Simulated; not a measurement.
Sn2O4 started as a ring with one electron added (charge -1, multiplicity 2), frozen-core CCSD(T)/def2-TZVPP // PBE0-D3(BJ)/def2-SVP. The run hit its time limit unfinished.

Input:
```yaml
crystal:
  periodic: [false, false, false]
  atoms:
    - { symbol: Sn, position_ang: [1.064226, -0.006266, 1.428916] }
    - { symbol: Sn, position_ang: [-1.128467, 0.0011, -0.667486] }
    - { symbol: O, position_ang: [-0.133056, 1.363725, 0.334751] }
    - { symbol: O, position_ang: [-0.125321, -1.368742, 0.316939] }
    - { symbol: O, position_ang: [2.825098, 0.00474, 0.498703] }
    - { symbol: O, position_ang: [-2.502481, 0.005343, -1.911725] }
basis:
  gaussian: { orbitals: def2-TZVPP }
correlation:
  method: ccsd_t
total_charge: -1
magnetization:
  spin_polarized: true
  initial_magnetization: 1
```

The last lines of the output:

```
mean field evaluation 224: about -19763.9104 eV, gradient 2.9e-3 eV
mean field evaluation 256: about -19763.7074 eV, gradient 3.5e-2 eV
mean field evaluation 288: about -19761.8664 eV, gradient 3.0e-1 eV
mean field evaluation 320: about -19761.7526 eV, gradient 9.3e-2 eV
mean field evaluation 352: about -19761.9794 eV, gradient 2.9e-1 eV
mean field evaluation 384: about -19761.4952 eV, gradient 3.7e-1 eV
mean field evaluation 416: about -19761.4905 eV, gradient 7.9e-3 eV
mean field evaluation 448: about -19760.4346 eV, gradient 1.2e-1 eV
mean field evaluation 480: about -19760.9969 eV, gradient 3.9e-2 eV
mean field evaluation 512: about -19761.7534 eV, gradient 8.2e-4 eV
mean field -19763.91039092 eV, -726.3103104066 hartree, gradient 4.5e-6 eV, S^2 0.765107; 21 other end points of the search recorded, 0 dependent functions left out
determinant -19763.91039092 eV, -726.3103104066 hartree, with singles and doubles -19805.51206918 eV, -727.8391438840 hartree
determinant -19763.70749081 eV, -726.3028539653 hartree, with singles and doubles -19805.21267487 eV, -727.8281413461 hartree
determinant -19761.99318827 eV, -726.2398545088 hartree, with singles and doubles -19802.41472609 eV, -727.7253186251 hartree
determinant -19761.87207894 eV, -726.2354038232 hartree, with singles and doubles -19802.21077822 eV, -727.7178236792 hartree
determinant -19761.75338308 eV, -726.2310418306 hartree, with singles and doubles -19802.15863923 eV, -727.7159076067 hartree
determinant -19761.54548434 eV, -726.2234016928 hartree, with singles and doubles -19802.04798911 eV, -727.7118412896 hartree
determinant -19761.50668407 eV, -726.2219758093 hartree, with singles and doubles -19801.96614217 eV, -727.7088334702 hartree
determinant -19761.49045383 eV, -726.2213793588 hartree, with singles and doubles -19801.73527599 eV, -727.7003492944 hartree
determinant -19760.99693668 eV, -726.2032429381 hartree, with singles and doubles -19801.16906377 eV, -727.6795413792 hartree
determinant -19760.88735836 eV, -726.1992160093 hartree, with singles and doubles -19801.08109225 eV, -727.6763084854 hartree
determinant -19760.43558141 eV, -726.1826135126 hartree, with singles and doubles -19801.42944743 eV, -727.6891103020 hartree
determinant -19763.91039092 eV, -726.3103104066 hartree, with singles and doubles -19805.53784968 eV, -727.8400912999 hartree
determinant -19763.70749081 eV, -726.3028539653 hartree, with singles and doubles -19805.17135931 eV, -727.8266230274 hartree
```
